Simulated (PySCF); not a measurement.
How methods differ on the ionisation energy of Es⁹³⁺

Es⁹³⁺ [He] 2s2 2p2 [2p1/2^2, M_J = 0] → Es⁹⁴⁺ [He] 2s2 2p1 [2p1/2^1, M_J = 1/2], as a difference of total energies. Calculation: PySCF 2.14, in an uncontracted even-tempered set (16 s from 100 bohr⁻², ratio 2.4; 14 p from 130 bohr⁻², ratio 2.4; 5 d from 420 bohr⁻², ratio 2.6; 4 f from 630 bohr⁻², ratio 2.6); the two-component X2C-1e Hamiltonian. Correlated levels: nothing frozen; the 26 highest virtual spinors dropped. "Screened" scales the spin-orbit matrix elements by Boettger's factors to mimic the two-electron term; Breit and QED terms are absent.

| method | ionisation energy (eV) |
| --- | --- |
| GHF (spin-free) | 33196.2 |
| GMP2 (spin-free) | 33196.8 |
| GHF (screened spin-orbit) | 37520.6 |
| GMP2 (screened spin-orbit) | 37522.9 |

Question: How much does correlation contribute at GMP2 (screened spin-orbit)?

Answer: 37522.9 − (37520.6) = 2.3 eV, measured against GHF (screened spin-orbit).

For this ion Breit and QED terms and the two-electron picture change, all absent here, outweigh the correlation shift from GHF to GMP2.

The spin-free rows relax to the high-spin LS determinant and lack the spin-orbit shift.

The labels give the starting determinants; with spin-orbit coupling the two ends relaxed to ⟨J²⟩ = 0.00, ⟨L²⟩ = 1.33, ⟨S²⟩ = 1.33 and ⟨J²⟩ = 0.75, ⟨L²⟩ = 2.00, ⟨S²⟩ = 0.75.

For comparison: 37400 ± 400 eV (theoretical estimate listed by NIST; NIST Atomic Spectra Database, ionization energies).
